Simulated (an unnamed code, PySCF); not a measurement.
C2H5BrF2OSi (SMILES CCO[Si](F)(F)Br), singlet, geometry from GFN2-xTB, atoms displaced at random by about 0.03 Å a coordinate. Base run: PySCF with PBE0/STO-3G, gradient.

Here is a job for PySCF.
```python
from pyscf import gto, scf, dft

mol = gto.Mole()
mol.atom = '''
    C     2.774636    0.281277   -0.777896
    C     1.767714   -0.292969   -1.642344
    O     0.528379    0.248693   -1.526611
    Si   -0.404755    0.555738   -0.262540
    F     0.014090    1.881569    0.497331
    F    -1.803556    0.958536   -0.910670
    Br   -0.589029   -1.024856    1.145414
    H     2.588422    0.273202    0.334740
    H     3.832970   -0.006407   -1.004748
    H     2.865158    1.437702   -1.015600
    H     2.085237   -0.265395   -2.721722
    H     1.685398   -1.395664   -1.383601
'''
mol.basis = 'sto-3g'
mol.charge = 0
mol.spin = 0
mol.verbose = 3
mol.build()

mf = dft.RKS(mol)
mf.xc = 'pbe0'
mf.kernel()
g = mf.nuc_grad_method()
grad = g.kernel()
```

Programs used: unnamed code, PySCF; a row that names a program was run with it.

The coordinate followed is z of atom 5.

Variants of this job, named by their change:

```tsv
change	dE/dx (Eh/bohr)	net force (Eh/bohr)
base	-0.015039	0.000147
finite difference step (bohr) = 1e-4; conv_tol = 1e-11	-0.015044	-
grids.level = 5; grid_response = on	-0.015035	0.000000
code = unnamed	-0.015030	0.000000
finite difference step (bohr) = 0.2; conv_tol = 1e-11	-0.015051	-
grids.level = 1; grid_response = off	-0.015224	0.000794
grids.level = 1; grid_response = on	-0.014768	0.000000
grids.level = 5; grid_response = off	-0.015033	0.000060
finite difference step (bohr) = 0.01; conv_tol = 1e-11	-0.015044	-
finite difference step (bohr) = 1e-5; conv_tol = 1e-11	-0.015044	-
density fitting = on	-0.015040	0.000147
grids.level = 0; grid_response = on	(withheld)	0.000000
```

Complete the blanks.


- grids.level = 0; grid_response = on, dE/dx (Eh/bohr): -0.018629

The net force is zero for an exact gradient.
